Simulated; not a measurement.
# Nudged elastic band run: C$_{2}$H$_{4}$NSi, charge +1

input.yaml

```yaml
crystal:
  periodic: [false, false, false]
  atoms:
    - { symbol: C, position_ang: [2.12459, -1.131432, -1.597094] }
    - { symbol: C, position_ang: [1.428517, -0.518141, -0.627957] }
    - { symbol: "N", position_ang: [0.735677, 0.048481, 0.255576] }
    - { symbol: Si, position_ang: [-1.182555, 0.264869, 0.218966] }
    - { symbol: H, position_ang: [1.261533, 0.425221, 1.065669] }
    - { symbol: H, position_ang: [-1.524707, -0.394269, -1.062862] }
    - { symbol: H, position_ang: [-1.556382, -0.441321, 1.472364] }
    - { symbol: H, position_ang: [-1.286684, 1.746592, 0.275328] }
total_charge: 1
basis:
  gaussian: { orbitals: cc-pVDZ }
hamiltonian:
  xc: pbe0
neb:
  order_check: false
  images: 6
  f_tol: 0.03
  max_iterations: 60
  initial_path: idpp
  climbing: false
  final_atoms:
    - { symbol: C, position_ang: [2.55983268, 0.2911811, -1.30603447] }
    - { symbol: C, position_ang: [1.54124319, -0.15240515, -0.55383494] }
    - { symbol: "N", position_ang: [0.55953732, -0.52656282, 0.13774943] }
    - { symbol: Si, position_ang: [-1.15355405, 0.35724048, 0.23743188] }
    - { symbol: H, position_ang: [0.70607448, -1.38730806, 0.6967075] }
    - { symbol: H, position_ang: [-2.04941379, -0.73939054, -0.21546131] }
    - { symbol: H, position_ang: [-1.2150626, 0.66123666, 1.69146165] }
    - { symbol: H, position_ang: [-0.94866824, 1.49600833, -0.68802974] }
```

Launched with:

```bash
$ dft run input.yaml --threads 1 --pin off --max-ram 2048MiB --backend cpu --events-out ev --progress --plain --runs-dir out
```

Output, in part (warnings, iteration lines, the closing report on the highest movable image, with atoms numbered from 0):

```
NEB end point (image 0): max|allowed force component| = 6.216e-3 eV/Å (the criterion of neb.relax_end_points is 1.000e-2)
NEB end point (image 7): max|allowed force component| = 7.830e-3 eV/Å (the criterion of neb.relax_end_points is 1.000e-2)
NEB iter   1: max|band force component| = 9.370e-1 eV/Å  barrier→ = 0.0827 eV  barrier← = 0.0827 eV  Δτ_max = 0.0488 Å  (235 SCF iters)
NEB iter   2: max|band force component| = 4.872e-1 eV/Å  barrier→ = 0.0599 eV  barrier← = 0.0599 eV  Δτ_max = 0.1951 Å  (220 SCF iters)
NEB iter   3: max|band force component| = 1.033e0 eV/Å  barrier→ = 0.0992 eV  barrier← = 0.0992 eV  Δτ_max = 0.0964 Å  (208 SCF iters)
NEB iter   4: max|band force component| = 5.837e-1 eV/Å  barrier→ = 0.0532 eV  barrier← = 0.0532 eV  Δτ_max = 0.0686 Å  (215 SCF iters)
NEB iter   5: max|band force component| = 1.701e-1 eV/Å  barrier→ = 0.0382 eV  barrier← = 0.0382 eV  Δτ_max = 0.0160 Å  (218 SCF iters)
NEB iter   6: max|band force component| = 1.297e-1 eV/Å  barrier→ = 0.0372 eV  barrier← = 0.0372 eV  Δτ_max = 0.0971 Å  (189 SCF iters)
NEB iter   7: max|band force component| = 2.496e-1 eV/Å  barrier→ = 0.0352 eV  barrier← = 0.0352 eV  Δτ_max = 0.0405 Å  (210 SCF iters)
NEB iter   8: max|band force component| = 8.509e-2 eV/Å  barrier→ = 0.0351 eV  barrier← = 0.0351 eV  Δτ_max = 0.0326 Å  (189 SCF iters)
NEB iter   9: max|band force component| = 3.353e-2 eV/Å  barrier→ = 0.0349 eV  barrier← = 0.0349 eV  Δτ_max = 0.0107 Å  (182 SCF iters)
NEB iter  10: max|band force component| = 1.786e-2 eV/Å  barrier→ = 0.0349 eV  barrier← = 0.0349 eV  Δτ_max = 0.0000 Å  (355 SCF iters)
Total energy: -11485.59936211 eV, -422.0879913386 hartree
Atom 0 at     2.307057    -0.188534    -1.722248 Å, force    -0.000393    -0.005082    -0.001294 eV/Å
Atom 1 at     1.489550    -0.228315    -0.658784 Å, force    -0.002851    -0.004472    -0.000883 eV/Å
Atom 2 at     0.689234    -0.236836     0.310813 Å, force     0.002070     0.003355     0.000644 eV/Å
Atom 3 at    -1.191877     0.237005     0.222107 Å, force     0.000708    -0.000818    -0.000620 eV/Å
Atom 4 at     1.093169    -0.516117     1.223450 Å, force     0.001877     0.007816     0.002309 eV/Å
Atom 5 at    -1.650788    -0.608293    -0.907690 Å, force     0.001570     0.003186    -0.004103 eV/Å
Atom 6 at    -1.637335    -0.153549     1.581175 Å, force    -0.001033    -0.005152    -0.001564 eV/Å
Atom 7 at    -1.099022     1.694639    -0.048831 Å, force    -0.001947     0.001167     0.005510 eV/Å
Dipole moment:    -0.188513    -0.062739     0.506638 e Å
```

The forces met the threshold. No image climbed, so the highest image needn't sit at the top of the path. Limits of this set-up: the dipole of an ion depends on the origin.

Final band (atoms are numbered from 1 in the order of the input):

```json
{"image": "0", "path coordinate (Å)": "0.00", "energy (eV)": "0.000", "dihedral C2–N3–Si4–H6 (°)": "0"}
{"image": "1", "path coordinate (Å)": "0.49", "energy (eV)": "0.007", "dihedral C2–N3–Si4–H6 (°)": "17"}
{"image": "2", "path coordinate (Å)": "0.98", "energy (eV)": "0.022", "dihedral C2–N3–Si4–H6 (°)": "34"}
{"image": "3", "path coordinate (Å)": "1.46", "energy (eV)": "0.035", "dihedral C2–N3–Si4–H6 (°)": "51"}
{"image": "4", "path coordinate (Å)": "1.95", "energy (eV)": "0.035", "dihedral C2–N3–Si4–H6 (°)": "69"}
{"image": "5", "path coordinate (Å)": "2.44", "energy (eV)": "0.022", "dihedral C2–N3–Si4–H6 (°)": "87"}
{"image": "6", "path coordinate (Å)": "2.93", "energy (eV)": "0.006", "dihedral C2–N3–Si4–H6 (°)": "104"}
{"image": "7", "path coordinate (Å)": "3.42", "energy (eV)": "0.000", "dihedral C2–N3–Si4–H6 (°)": "121"}
```

The run took 2.9 min on 1 thread of Arm Neoverse V2, on a shared host, peak memory 0.15 GiB.
